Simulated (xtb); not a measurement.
xtb input (GFN1-xTB):

```bash
xtb mol.xyz --gfn 1 --sp --chrg 0 --uhf 0
```
mol.xyz:
```
3

Ca     0.00000000     0.00000000     0.00000000
Cl     0.00000000     0.00000000     2.46962058
Cl    -0.00000000    -0.00000000    -2.46962058
```

End of the output:

```
         :::::::::::::::::::::::::::::::::::::::::::::::::::::
         ::                     SUMMARY                     ::
         :::::::::::::::::::::::::::::::::::::::::::::::::::::
         :: total energy              -9.253362023527 Eh    ::
         :: gradient norm              0.025218551925 Eh/a0 ::
         :: HOMO-LUMO gap              3.322486397024 eV    ::
         ::.................................................::
         :: SCC energy                -9.261020873180 Eh    ::
         :: -> electrostatic           0.034848360029 Eh    ::
         :: repulsion energy           0.008454617082 Eh    ::
         :: dispersion energy         -0.000795767428 Eh    ::
         :: halogen bond corr.         0.000000000000 Eh    ::
         :: add. restraining           0.000000000000 Eh    ::
         :: total charge               0.000000000000 e     ::
         :::::::::::::::::::::::::::::::::::::::::::::::::::::

           -------------------------------------------------
          |                Property Printout                |
           -------------------------------------------------

    * Orbital Energies and Occupations

         #    Occupation            Energy/Eh            Energy/eV
      -------------------------------------------------------------
         1        2.0000           -0.8606653             -23.4199
         2        2.0000           -0.8547940             -23.2601
         3        2.0000           -0.4630479             -12.6002
         4        2.0000           -0.4532752             -12.3342
         5        2.0000           -0.4532752             -12.3342
         6        2.0000           -0.4474385             -12.1754
         7        2.0000           -0.4474385             -12.1754
         8        2.0000           -0.4418673             -12.0238 (HOMO)
         9                         -0.3197682              -8.7013 (LUMO)
        10                         -0.1759016              -4.7865
        11                         -0.1759016              -4.7865
        12                         -0.1361755              -3.7055
        13                         -0.1361755              -3.7055
        14                         -0.0916398              -2.4936
        15                         -0.0916398              -2.4936
        16                          0.0055118               0.1500
        17                          0.0070437               0.1917
        18                          0.0086614               0.2357
        19                          0.0086614               0.2357
Note: The following floating-point exceptions are signalling: IEEE_DENORMAL
normal termination of xtb
       ...                                ...                  ...
        27                          0.3591884               9.7740
      -------------------------------------------------------------
                  HL-Gap            0.1220991 Eh            3.3225 eV
             Fermi-level           -0.3808178 Eh          -10.3626 eV

  Mulliken/CM5 charges         n(s)   n(p)   n(d)
     1Ca    0.90109  1.07444   0.359  0.280  0.460
     2Cl   -0.45054 -0.53722   1.911  5.541 -0.002
     3Cl   -0.45054 -0.53722   1.911  5.541 -0.002

Wiberg/Mayer (AO) data.
largest (>0.10) Wiberg bond orders for each atom

 ---------------------------------------------------------------------------
     #   Z sym  total        # sym  WBO       # sym  WBO       # sym  WBO
 ---------------------------------------------------------------------------
     1  20 Ca   1.942 --     2 Cl   0.971     3 Cl   0.971
     2  17 Cl   1.011 --     1 Ca   0.971
     3  17 Cl   1.011 --     1 Ca   0.971
 ---------------------------------------------------------------------------

Topologies differ in total number of bonds
Writing topology from bond orders to xtbtopo.mol

 dipole moment from electron density (au)
     X       Y       Z
  -0.0000   0.0000  -0.0000  total (Debye):    0.000

           -------------------------------------------------
          | TOTAL ENERGY               -9.253362023527 Eh   |
          | GRADIENT NORM               0.025218551925 Eh/α |
          | HOMO-LUMO GAP               3.322486397024 eV   |
           -------------------------------------------------

------------------------------------------------------------------------
------------------------------------------------------------------------
 total:
 SCF:
```
